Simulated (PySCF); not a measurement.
Compound: C₅H₉AsFN.
Geometry (PBE0-D3(BJ)/def2-SVP, Å), atoms numbered from 1 in this order:
```
atom  x, y, z in Å
C1    -1.084    0.669   -0.952
C2    -0.112   -0.033   -0.005
C3    -0.794   -1.192    0.715
As4    0.460    1.310    1.375
C5     1.058   -0.565   -0.840
F6     1.695    0.449   -1.505
C7     2.047   -1.317   -0.051
N8     2.810   -1.933    0.561
H9    -0.591    1.479   -1.508
H10   -1.932    1.095   -0.396
H11   -1.491   -0.048   -1.687
H12   -1.660   -0.830    1.289
H13   -0.117   -1.708    1.412
H14   -1.166   -1.938   -0.010
H15    1.407    2.065    0.452
H16    1.585    0.458    1.950
H17    0.657   -1.260   -1.603
```

The calculation used TDDFT CAM-B3LYP/def2-SVPD, vertical, gas phase, core orbitals frozen in the response in PySCF 2.14.0, density-fitted response routines. Relativistic effects, spin–orbit coupling among them, are left out although an element past zinc is present.

Computed states:

```csv
state,E (eV),f
S1,6.56,0.071
S2,6.92,0.135
S3,7.14,0.069
S4,7.19,0.0036
S5,7.33,0.016
S6,7.70,0.0092
```

Each state is given a Gaussian of 0.5 eV full width at half maximum, with ε(max) = 2.175×10⁸ f / Δν̃ (Δν̃ the width in cm⁻¹). The cross-section is σ = 3.8235×10⁻²¹ ε cm², given in Mb (10⁻¹⁸ cm²). The width is an assumption, not a result. The curve ends short of the highest state used, and states not computed would add to its high-energy end.

Problem. What does the envelope look like, and where are its maxima?

Solution. 
```json
{"λ (nm)": "174.6", "σ (Mb)": "36.16"}
{"λ (nm)": "175.9", "σ (Mb)": "38.94"}
{"λ (nm)": "177.2", "σ (Mb)": "40.52"}
{"λ (nm)": "178.6", "σ (Mb)": "40.82"}
{"λ (nm)": "179.9", "σ (Mb)": "39.91"}
{"λ (nm)": "181.2", "σ (Mb)": "38.08"}
{"λ (nm)": "182.6", "σ (Mb)": "35.43"}
{"λ (nm)": "183.9", "σ (Mb)": "32.65"}
{"λ (nm)": "185.2", "σ (Mb)": "29.78"}
{"λ (nm)": "186.6", "σ (Mb)": "26.72"}
{"λ (nm)": "187.9", "σ (Mb)": "23.97"}
{"λ (nm)": "189.2", "σ (Mb)": "21.27"}
{"λ (nm)": "190.6", "σ (Mb)": "18.42"}
{"λ (nm)": "191.9", "σ (Mb)": "15.81"}
{"λ (nm)": "193.2", "σ (Mb)": "13.28"}
{"λ (nm)": "194.6", "σ (Mb)": "10.71"}
{"λ (nm)": "195.9", "σ (Mb)": "8.52"}
{"λ (nm)": "197.3", "σ (Mb)": "6.45"}
{"λ (nm)": "198.6", "σ (Mb)": "4.84"}
{"λ (nm)": "199.9", "σ (Mb)": "3.52"}
{"λ (nm)": "201.3", "σ (Mb)": "2.42"}
{"λ (nm)": "202.6", "σ (Mb)": "1.66"}
{"λ (nm)": "203.9", "σ (Mb)": "1.11"}
{"λ (nm)": "205.3", "σ (Mb)": "0.70"}
{"λ (nm)": "206.6", "σ (Mb)": "0.44"}
{"λ (nm)": "207.9", "σ (Mb)": "0.27"}
{"λ (nm)": "209.3", "σ (Mb)": "0.16"}
{"λ (nm)": "210.6", "σ (Mb)": "0.09"}
{"λ (nm)": "211.9", "σ (Mb)": "0.05"}
{"λ (nm)": "213.3", "σ (Mb)": "0.03"}
```

Maxima: 178 nm (6.96 eV), ε about 11000, made up of S2 (67%) and S3 (24%) (ε in L mol⁻¹ cm⁻¹; maxima over ε = 5, shares over 10%).

Problem. Coming from long wavelengths, where does ε first pass 100 L mol⁻¹ cm⁻¹?

Solution. At about 207 nm (5.99 eV), 0.57 eV below S1.

Problem. What would ε be at 6.96 eV, the highest of these maxima, with half the width (0.25 eV)?

Solution. About 15300 L mol⁻¹ cm⁻¹ against 10700, a factor of about 1.4; a lone state at its own centre would give exactly 2.

Problem. On this curve, what absorbance would a 10⁻⁵ mol/L sample give at 193 nm over a 1 cm path?

Solution. 193 nm is 6.424 eV, where ε is about 3600 L mol⁻¹ cm⁻¹, so A = ε c l ≈ 0.036 (Beer–Lambert, with the gas-phase spectrum and the assumed width).

One conformer stands for the species.

Run time: the TDDFT CAM-B3LYP/def2-SVPD run behind this (17 atoms in its input) took 98 s of wall time on one thread (processor not recorded).
